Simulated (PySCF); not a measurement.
One of the candidates below gave these computed data.

All candidates are C3H6O2Si.

* Dipole: 2.40 D [CAM-B3LYP/def2-SVPD]
* NMR, other nuclei: isotropic shieldings of nuclei other than C and H, by class: -623 (2 O), 397 (1 Si) ppm [GIAO PBE0/pcSseg-1]
* 13C NMR: chemical shifts (computed TMS as zero) by class: 242.9 (2 C), -9.7 (1 C) ppm [GIAO PBE0/pcSseg-1]
* UV, first state: lowest singlet excitation: 2.99 eV (415 nm, f = 0.004) [TDDFT CAM-B3LYP/def2-SVPD]
* UV, strongest line: among the 8 lowest singlet transitions: S4 at 5.81 eV (213 nm, f = 0.120) [TDDFT CAM-B3LYP/def2-SVPD]
* Triplet: lowest triplet excitation (Tamm–Dancoff): 2.32 eV [TDA CAM-B3LYP/def2-SVPD]
* Polarisability: 69.2 au [CAM-B3LYP/def2-SVPD]
* 1H NMR: chemical shifts (computed TMS as zero) by class: 12.14 (2 H), 4.47 (1 H), 0.61 (3 H) ppm [GIAO PBE0/pcSseg-1]
* Rotational structure: rotational constants A, B, C: 3.614, 1.987, 1.500 GHz [GFN2-xTB]

Gas-phase values; electronic properties from PySCF, density fitting. Levels stand in brackets. One conformer (not necessarily the lowest) at the GFN2-xTB geometry, without solvent, vibrations or thermal averaging. NMR values are class means; diastereotopic atoms form classes of their own.

Question: Which candidate is it?
A. `C=C[SiH2]C(=O)O`
B. `C[SiH](C=O)C=O`
C. `O=CC[SiH2]C=O`

Answer: B. It is `C[SiH](C=O)C=O`. Numbering: `[CH3:1][SiH:2]([CH:3]=[O:4])[CH:5]=[O:6]`. Its formula, C3H6O2Si, gives 2 degrees of unsaturation: 0 rings and 2 π bonds in the structure found. 3 carbons fall into 2 classes; from least to most shielded: carbonyl carbon [C3/C5] (242.9 ppm, 2 C, up to 2.1 ppm apart in this geometry), Si-methyl carbon [C1] (-9.7 ppm). Hydrogen classes from least to most shielded: 2 H on 2 carbonyl carbons, C3/C5 (12.14 ppm), 1 H on an SiH silicon, Si2 (4.47 ppm), 3 H on an Si-methyl carbon, C1 (0.61 ppm, a mean of values up to 0.9 ppm apart in this geometry). The other shieldings belong to: -623 ppm, carbonyl oxygen [O4/O6]; 397 ppm, SiH silicon [Si2]. S1 is mainly HOMO→LUMO (weight 0.77); the largest Löwdin shares of the orbital it empties are 0.28 on a carbonyl oxygen, 0.23 on a carbonyl oxygen, 0.12 on a carbonyl carbon and 0.12 on the SiH silicon, of the orbital it fills 0.22 on a carbonyl carbon, 0.20 on a carbonyl oxygen, 0.18 on a carbonyl carbon and 0.17 on a carbonyl oxygen. The optimised geometry has point group C1 and is an asymmetric top.

The others, at the same levels:
- `C=C[SiH2]C(=O)O` fails: it has 3 carbon classes against 2; its computed 13C shifts are 185.2 (1 C), 146.9 (1 C), 135.6 (1 C) ppm, 1H shifts are 6.83 (1 H), 6.76 (1 H), 6.69 (1 H), 6.23 (1 H), 4.71 (2 H) ppm and lowest singlet excitation is 5.09 eV (244 nm, f = 0.002) (against 2.99 eV).
- `O=CC[SiH2]C=O` fails: it has 3 carbon classes against 2; its computed 13C shifts are 242.0 (1 C), 210.4 (1 C), 35.3 (1 C) ppm, 1H shifts are 12.39 (1 H), 10.14 (1 H), 4.13 (2 H), 2.44 (2 H) ppm and lowest singlet excitation is 3.39 eV (366 nm, f = 0.001) (against 2.99 eV).

Each candidate is one conformer, not necessarily the lowest. Dipoles, sizes and rotational constants follow the conformer. The torsions of the flexible species, by atom-mapped SMILES:
- `[CH3:1][SiH:2]([CH:3]=[O:4])[CH:5]=[O:6]`: C1–Si2–C3–O4 141°, C1–Si2–C5–O6 32°
- `[CH2:1]=[CH:2][SiH2:3][C:4](=[O:5])[OH:6]`: C1–C2–Si3–C4 175°, C2–Si3–C4–O5 10°, H–O6–C4–Si3 -179°
- `[O:1]=[CH:2][CH2:3][SiH2:4][CH:5]=[O:6]`: O1–C2–C3–Si4 5°, C2–C3–Si4–C5 -56°, C3–Si4–C5–O6 -50°

Wall times with 12 atoms in the input: PBE0/pcSseg-1 NMR shielding (3 runs), 26 to 32 s each; TDDFT CAM-B3LYP/def2-SVPD (3 runs), 37 to 46 s each. They ran on one thread of Arm Neoverse N1 or Intel Xeon Platinum 8259CL. Each time covers all that its run computed. The hosts were shared with other jobs, which can slow a run.
